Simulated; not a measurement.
The gradient vanishes at this geometry of [InCl(OH)]+ (point group Cs).

```xyz
4

In    -0.1172     0.0000     0.5161
Cl    -0.2576     0.0000     2.7332
O     -0.2471     0.0000    -1.3963
H      0.6217     0.0000    -1.8529
```
Charge +1, spin multiplicity 1.

Q: A frequency calculation with PBE/def2-TZVP with def2 ECPs, restricted follows. What does it show?

A: Minimum. Harmonic wavenumbers (cm⁻¹): 114, 137, 408, 663, 898, 3624.
